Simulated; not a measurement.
Coulomb parameter of the 6d shell of the rutherfordium ion Rf+ in the model configuration [Rn] 5f14 6d1.5 7s1.5, as a second difference U = [E(n + 0.5) + E(n - 0.5) - 2 E(n)] / (0.5)^2 with all orbitals relaxed. "Bare": the charge of the atom changes with n. "Screened": the 7s shell takes up the change at fixed total charge, which measures U(6d,6d) + U(7s,7s) - 2 U(6d,7s). All-electron calculation, scalar-relativistic Kohn-Sham, PBE, spin-unpolarised, spherical densities, finite nucleus; Fermi nuclear charge, rms radius 5.95 fm (estimated from 0.836 A^(1/3) + 0.57 fm). Program: a radial shooting solver on a logarithmic mesh with Libxc functionals.

| case | configuration | E - E(n) (eV) |
|---|---|---|
| start | [Rn] 5f14 6d1.5 7s1.5 | 0.000 |
| bare +0.5 | [Rn] 5f14 6d2 7s1.5 | -3.533 |
| bare -0.5 | [Rn] 5f14 6d1 7s1.5 | 5.518 |
| screened +0.5 | [Rn] 5f14 6d2 7s1 | 1.623 |
| screened -0.5 | [Rn] 5f14 6d1 7s2 | -1.566 |

U(bare) = 7.937 eV, U(screened by 7s) = 0.228 eV, against the Slater integral F0(6d,6d) = 9.952 eV with frozen orbitals.

Time and hardware: 5 timed runs behind this took 0.28 to 0.3 s of wall time each (median 0.29 s), on one thread (processor not recorded).
